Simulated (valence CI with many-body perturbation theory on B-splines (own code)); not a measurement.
E1 transitions of Th83+

Method: valence CI with perturbative core correlation (CI+MBPT): five valence electrons over a frozen Dirac-Fock core [He], radial functions for each j: 11 s, 11 p, 10 d, 8 f, 5 g, 2 h, with the one-electron correlation potential Σ1 (screened to all orders), the two-electron term Σ2, the three-electron term Σ3, Breit, model QED; selected single and double excitations, second order for the rest, scaled by the run's own slope (own B-spline code, finite nucleus).

No measured spectrum was set against this ion. As an estimate, large intervals hold to a few tenths of a per cent, small ones and those within an open d or f shell to about a per cent. Among the levels kept, up to 7100 cm⁻¹ of a level comes from second order outside the variational space, and about a tenth of that is noise between levels of different J, which matters for small intervals.

Lines 101 to 150 of 600 in falling wavelength, among levels below 1636.4 Ry, chosen from the strongest by gf and those to the six lowest levels. Wavelengths and rates use the calculated energies. Electric multipoles are in the length gauge, E1 and E2 with the static RPA response of the core. Weak lines are less certain than strong ones. Lines between different terms over intervals too small for the method are left out, as are lines whose strength nearly cancels. The highest levels of a list are the least certain.

Levels are named by their leading jj configuration (3d3/2^4 stands for four electrons in 3d with j = 3/2), which in mixed levels can hold well under half, so a name can repeat and another be missing. Letters in brackets count levels of one name in rising energy.

| λ vac (Å) | Upper | Lower | A (s⁻¹) | log gf | Branch % |
| --- | --- | --- | --- | --- | --- |
| 10.52 | (2s 2p1/2 2p3/2^2 3d3/2) J=5/2 [c] | (2s 2p1/2 2p3/2^2 3p1/2) J=3/2 [b] | 5.38e+12 | -0.27 | 1.0 |
| 10.51 | (2s 2p1/2 2p3/2^2 3d3/2) J=7/2 [a] | (2s 2p1/2 2p3/2^2 3p1/2) J=5/2 [a] | 6.72e+12 | -0.05 | 0.4 |
| 10.51 | (2s 2p1/2^2 2p3/2 3p3/2) J=5/2 [b] | (2s 2p1/2^2 2p3/2 3s) J=3/2 [b] | 9.71e+12 | -0.02 | 1.7 |
| 10.51 | (2s 2p1/2 2p3/2^2 3d3/2) J=9/2 | (2s 2p1/2 2p3/2^2 3p1/2) J=7/2 | 7.37e+12 | 0.09 | 13.9 |
| 10.50 | (2s^2 2p1/2 2p3/2 3d3/2) J=7/2 | (2s^2 2p1/2 2p3/2 3p1/2) J=5/2 | 7.39e+12 | -0.01 | 5.4 |
| 10.50 | (2s 2p1/2 2p3/2^2 3d3/2) J=3/2 [a] | (2s 2p1/2 2p3/2^2 3p1/2) J=3/2 [a] | 5.96e+12 | -0.40 | 1.1 |
| 10.50 | (2s^2 2p1/2 2p3/2 3d3/2) J=3/2 [a] | (2s^2 2p1/2 2p3/2 3p1/2) J=1/2 | 4.11e+12 | -0.57 | 0.3 |
| 10.50 | (2s 2p1/2^2 2p3/2 3d3/2) J=1/2 [a] | (2s 2p1/2^2 2p3/2 3p1/2) J=3/2 [a] | 7.66e+12 | -0.60 | 2.1 |
| 10.50 | (2s 2p1/2 2p3/2^2 3d3/2) J=1/2 [b] | (2s 2p1/2 2p3/2^2 3p1/2) J=1/2 [b] | 5.89e+12 | -0.71 | 0.6 |
| 10.49 | (2s 2p1/2 2p3/2^2 3p3/2) J=5/2 [c] | (2s 2p1/2 2p3/2^2 3s) J=3/2 [b] | 1.72e+12 | -0.77 | 0.2 |
| 10.49 | (2s 2p1/2 2p3/2^2 3d3/2) J=3/2 [d] | (2s 2p1/2 2p3/2^2 3p1/2) J=3/2 [b] | 3.07e+12 | -0.69 | 0.3 |
| 10.49 | (2s^2 2p3/2^2 3d5/2) J=7/2 | (2s 2p1/2 2p3/2^2 3s) J=7/2 | 1.81e+12 | -0.62 | 2.4 |
| 10.49 | (2s 2p1/2 2p3/2^2 3d3/2) J=1/2 [a] | (2s 2p1/2 2p3/2^2 3p1/2) J=3/2 [a] | 7.61e+12 | -0.60 | 0.9 |
| 10.49 | (2s 2p1/2 2p3/2^2 3p3/2) J=1/2 [b] | (2s 2p1/2 2p3/2^2 3s) J=1/2 [b] | 4.07e+12 | -0.87 | 2.3 |
| 10.48 | (2s^2 2p1/2 2p3/2 3p3/2) J=1/2 [a] | (2s^2 2p1/2 2p3/2 3s) J=1/2 | 6.98e+12 | -0.64 | 36.6 |
| 10.48 | (2s 2p1/2 2p3/2^2 3p3/2) J=5/2 [d] | (2s 2p1/2 2p3/2^2 3s) J=5/2 [c] | 2.54e+12 | -0.60 | 1.0 |
| 10.48 | (2s 2p1/2 2p3/2^2 3d3/2) J=3/2 [d] | (2s 2p1/2 2p3/2^2 3p1/2) J=1/2 [b] | 3.23e+12 | -0.67 | 0.4 |
| 10.47 | (2s 2p1/2 2p3/2^2 3p3/2) J=3/2 [d] | (2s 2p1/2 2p3/2^2 3s) J=3/2 [d] | 3.44e+12 | -0.65 | 0.7 |
| 10.47 | (2s 2p1/2 2p3/2^2 3d3/2) J=5/2 [d] | (2s 2p1/2 2p3/2^2 3p1/2) J=3/2 [c] | 6.58e+12 | -0.19 | 1.7 |
| 10.46 | (2s 2p1/2 2p3/2^2 3d3/2) J=5/2 [a] | (2s 2p1/2 2p3/2^2 3p1/2) J=3/2 [a] | 3.35e+12 | -0.48 | 0.4 |
| 10.46 | (2s^2 2p1/2 2p3/2 3d5/2) J=7/2 [b] | (2s 2p1/2^2 2p3/2 3s) J=5/2 | 1.65e+12 | -0.66 | 0.0 |
| 10.46 | (2s 2p1/2 2p3/2^2 3p3/2) J=3/2 [b] | (2s 2p1/2 2p3/2^2 3s) J=5/2 [b] | 6.43e+12 | -0.38 | 0.7 |
| 10.46 | (2s 2p1/2^2 2p3/2 3d3/2) J=1/2 [b] | (2s 2p1/2^2 2p3/2 3p1/2) J=1/2 | 6.63e+12 | -0.66 | 0.9 |
| 10.44 | (2s^2 2p1/2 2p3/2 3p3/2) J=7/2 | (2s^2 2p1/2 2p3/2 3s) J=5/2 | 1.10e+13 | 0.16 | 56.1 |
| 10.43 | (2s^2 2p1/2 2p3/2 3p3/2) J=3/2 [a] | (2s^2 2p1/2 2p3/2 3s) J=1/2 | 2.87e+12 | -0.73 | 14.6 |
| 10.43 | (2s^2 2p3/2^2 3p3/2) J=7/2 | (2s^2 2p3/2^2 3s) J=5/2 | 1.11e+13 | 0.16 | 41.1 |
| 10.42 | (2s^2 2p3/2^2 3p3/2) J=5/2 | (2s^2 2p3/2^2 3s) J=5/2 | 5.86e+12 | -0.24 | 20.8 |
| 10.42 | (2s 2p1/2 2p3/2^2 3p3/2) J=7/2 [a] | (2s 2p1/2 2p3/2^2 3s) J=5/2 [a] | 1.08e+13 | 0.15 | 11.3 |
| 10.41 | (2s^2 2p1/2 2p3/2 3d3/2) J=1/2 [a] | (2s^2 2p1/2 2p3/2 3p1/2) J=1/2 | 6.73e+12 | -0.66 | 0.9 |
| 10.40 | (2s^2 2p1/2 2p3/2 3p3/2) J=5/2 [a] | (2s^2 2p1/2 2p3/2 3s) J=3/2 [a] | 1.09e+13 | 0.03 | 63.5 |
| 10.39 | (2s 2p1/2^2 2p3/2 3p3/2) J=5/2 [a] | (2s 2p1/2^2 2p3/2 3s) J=3/2 [a] | 4.33e+12 | -0.38 | 0.6 |
| 10.38 | (2s 2p1/2 2p3/2^2 3p3/2) J=5/2 [d] | (2s 2p1/2 2p3/2^2 3s) J=3/2 [c] | 6.45e+12 | -0.20 | 2.6 |
| 10.38 | (2s 2p1/2 2p3/2^2 3p3/2) J=3/2 [d] | (2s 2p1/2 2p3/2^2 3s) J=1/2 [b] | 4.45e+12 | -0.54 | 0.9 |
| 10.38 | (2s 2p1/2 2p3/2^2 3d3/2) J=7/2 [b] | (2s 2p1/2 2p3/2^2 3p1/2) J=7/2 | 4.14e+12 | -0.27 | 0.1 |
| 10.36 | (2s 2p1/2 2p3/2^2 3p3/2) J=3/2 [c] | (2s 2p1/2 2p3/2^2 3s) J=1/2 [a] | 1.01e+13 | -0.19 | 2.3 |
| 10.36 | (2s 2p1/2 2p3/2^2 3p3/2) J=5/2 [a] | (2s 2p1/2 2p3/2^2 3s) J=5/2 [a] | 6.02e+12 | -0.24 | 1.3 |
| 10.35 | (2s 2p1/2^2 2p3/2 3p3/2) J=7/2 | (2s 2p1/2^2 2p3/2 3s) J=5/2 | 8.72e+12 | 0.05 | 1.1 |
| 10.35 | (2s^2 2p1/2 2p3/2 3d3/2) J=5/2 [b] | (2s^2 2p1/2 2p3/2 3p1/2) J=5/2 | 2.55e+12 | -0.61 | 0.1 |
| 10.34 | (2s 2p1/2 2p3/2^2 3p3/2) J=5/2 [e] | (2s 2p1/2 2p3/2^2 3s) J=5/2 [c] | 1.73e+12 | -0.78 | 0.7 |
| 10.34 | (2s 2p1/2 2p3/2^2 3p3/2) J=3/2 [e] | (2s 2p1/2 2p3/2^2 3s) J=3/2 [d] | 1.84e+12 | -0.93 | 0.3 |
| 10.34 | (2s 2p1/2^2 2p3/2 3p3/2) J=1/2 [a] | (2s 2p1/2^2 2p3/2 3s) J=3/2 [a] | 9.36e+12 | -0.52 | 0.9 |
| 10.33 | (2s 2p1/2 2p3/2^2 3d3/2) J=5/2 [b] | (2s 2p1/2 2p3/2^2 3p1/2) J=7/2 | 1.90e+12 | -0.74 | 0.0 |
| 10.33 | (2s 2p1/2 2p3/2^2 3d3/2) J=3/2 [e] | (2s 2p1/2 2p3/2^2 3p1/2) J=3/2 [c] | 1.78e+12 | -0.94 | 0.0 |
| 10.33 | (2s 2p1/2 2p3/2^2 3p3/2) J=7/2 [b] | (2s 2p1/2 2p3/2^2 3s) J=7/2 | 4.62e+12 | -0.23 | 1.5 |
| 10.32 | (2s 2p1/2 2p3/2^2 3p3/2) J=3/2 [a] | (2s 2p1/2 2p3/2^2 3s) J=3/2 [a] | 5.72e+12 | -0.44 | 0.6 |
| 10.32 | (2s 2p1/2 2p3/2^2 3p3/2) J=9/2 | (2s 2p1/2 2p3/2^2 3s) J=7/2 | 6.28e+12 | 0.00 | 26.2 |
| 10.32 | (2s 2p1/2 2p3/2^2 3d3/2) J=5/2 [e] | (2s 2p1/2 2p3/2^2 3p1/2) J=5/2 [c] | 2.75e+12 | -0.58 | 0.1 |
| 10.31 | (2s^2 2p3/2^2 3p3/2) J=3/2 [b] | (2s^2 2p3/2^2 3s) J=1/2 | 1.00e+13 | -0.19 | 35.6 |
| 10.30 | (2s 2p1/2^2 2p3/2 3p3/2) J=3/2 [b] | (2s 2p1/2^2 2p3/2 3s) J=3/2 [b] | 5.07e+12 | -0.49 | 1.0 |
| 10.28 | (2s^2 2p1/2^2 3p3/2) J=3/2 | (2s^2 2p1/2^2 3s) J=1/2 | 1.16e+13 | -0.13 | 70.2 |

(1) How does gf follow from A for the line at 10.30 Å?

## Answers

(1) gf = 1.4992 × (2J+1)_upper × A / σ², with σ = 9709826 cm⁻¹ and 2J+1 = 4: gf = 0.322.

Cost: the run behind this needed 2.5 min of wall time on one thread of Arm Neoverse V2. The host was shared with other jobs.
